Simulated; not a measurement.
Reaction (substitution at a C–C bond): `CC(C)(C)C(C)(C)C` + `O[Si]Cl` → `CC(C)(C)O[Si]Cl` + `CC(C)C`

Program: an electronic-structure code. Geometries: PBE0-D4/def2-TZVP. ΔE: electronic, gas phase. CCSD(T)/CBS adds triple-zeta CCSD(T) − MP2 to the extrapolated MP2 energy (def2 sets, frozen cores). This one scheme is used for every species. Functionals use def2-TZVPP. B3LYP here is the variant with VWN-RPA as its local correlation; programs differ in this. Each species was taken in one conformer, which may not be the lowest.

`CC(C)(C)C(C)(C)C`:

Cartesian coordinates in Å:
```
C 0.709 1.245 1.332
C 0.528 -0.073 0.577
C 0.096 -1.134 1.591
C 1.895 -0.485 0.027
C -0.528 0.073 -0.577
C -0.259 1.323 -1.418
C -1.947 0.187 -0.017
C -0.494 -1.135 -1.515
H 1.183 2.008 0.712
H -0.240 1.646 1.696
H 1.351 1.086 2.202
H -0.124 -2.094 1.117
H -0.786 -0.824 2.155
H 0.901 -1.304 2.311
H 1.884 -1.501 -0.375
H 2.638 -0.459 0.829
H 2.243 0.187 -0.761
H 0.766 1.353 -1.797
H -0.927 1.335 -2.284
H -0.438 2.240 -0.854
H -2.277 -0.744 0.450
H -2.037 0.987 0.722
H -2.646 0.412 -0.827
H -0.607 -2.079 -0.977
H 0.434 -1.181 -2.088
H -1.317 -1.068 -2.232
```

`O[Si]Cl`:

Cartesian coordinates in Å:
```
O -1.025 -0.258 0.219
Si -0.176 0.387 -1.022
Cl 1.780 0.386 -0.230
H -0.579 -0.515 1.033
```

`CC(C)(C)O[Si]Cl`:

Z-matrix (Å, degrees):
```
C
C 1 1.519
H 1 1.090 2 111.0
H 1 1.092 2 110.3 3 -120.7
H 1 1.092 2 109.9 3 120.0
C 2 1.518 1 110.8 3 179.4
C 2 1.519 1 111.5 3 -56.6
O 2 1.440 1 108.8 3 63.5
H 6 1.092 2 110.4 1 -177.8
H 6 1.092 2 110.4 1 62.2
H 6 1.092 2 110.4 1 -57.8
H 7 1.090 2 111.0 1 56.6
H 7 1.092 2 110.3 1 177.3
H 7 1.092 2 109.9 1 -63.4
Si 8 1.614 2 146.0 1 -60.8
Cl 15 2.129 8 105.4 2 -0.0
```

`CC(C)C`:

Cartesian coordinates in Å:
```
C 0.624 -0.466 1.222
C 0.336 -0.063 -0.216
C -0.011 1.416 -0.308
C -0.772 -0.920 -0.811
H 0.903 -1.521 1.293
H 1.438 0.126 1.648
H -0.261 -0.314 1.849
H 1.247 -0.233 -0.804
H -0.917 1.636 0.265
H -0.191 1.720 -1.343
H 0.793 2.040 0.090
H -0.965 -0.656 -1.854
H -1.706 -0.782 -0.256
H -0.518 -1.982 -0.775
```

```
             level  ΔE (kJ/mol)  difference from CCSD(T)/CBS
         r2SCAN-D4          1.9                        -13.8
           ωB97X-V          5.4                        -10.3
            r2SCAN         -1.3                        -17.0
             B3LYP        -20.6                        -36.3
             BHLYP        -15.4                        -31.1
         CAM-B3LYP        -12.7                        -28.4
           LC-ωPBE          1.4                        -14.3
SCS-MP2/def2-TZVPP         14.3                         -1.4
     HF/def2-QZVPP        -29.0                        -44.7
SCS-MP2/def2-QZVPP         14.0                         -1.7
       CCSD(T)/CBS         15.7                            0
```

Largest T1 diagnostic among the species: 0.014.

Leaving LDA and LC-ωPBE aside and taking each functional with its dispersion term where it has one, the values, not all of them listed here, spread over 21.0 kJ/mol, from BLYP-D4 to PBE-QIDH. LDA lies +23.7 kJ/mol from PBE without D4. At CCSD(T), def2-SVP lies −14.7 kJ/mol from the extrapolated value and def2-TZVPP +0.5 kJ/mol. From r2SCAN to r2SCAN0 (25 % exact exchange), in def2-TZVPP and without D4, ΔE moves by +3.2 kJ/mol.

CCSD(T)/CBS has its own doubt, a few kJ/mol and more with outer-core shells, so smaller differences from it don't rank the levels.

Wall times of runs on species here (4 to 26 atoms): PBE0-D4/def2-TZVPP single point (4 runs), 1.1 to 3.2 s each on 2 to 6 threads, plus one NVIDIA H100 GPU for 2 of the runs; BLYP-D4/def2-TZVPP single point (4 runs), 0.85 to 3.8 s each on 2 to 6 threads, plus one NVIDIA H100 GPU for 2 of the runs; r2SCAN-D4/def2-TZVPP single point (4 runs), 1.8 to 4.3 s each on 2 to 6 threads, plus one NVIDIA H100 GPU for 2 of the runs; MP2/def2-QZVPP single point (3 runs), 6.5 to 15 s each on 2 to 6 threads, plus one NVIDIA H100 GPU for 2 of the runs; CCSD(T)/def2-TZVPP single point (4 runs), 4.7 to 37 s each on 2 to 6 threads, plus one NVIDIA H100 GPU for 2 of the runs; PBE0-D4/def2-TZVP vibrational analysis (3 runs), 26 s to 2.6 min each on 2 to 4 threads, plus one NVIDIA H100 GPU for one of the runs. They ran on AMD EPYC 7R13 or Intel Xeon 6975P-C (where recorded). Some hosts and some GPUs were shared, so the times are rough. The program was a development build.
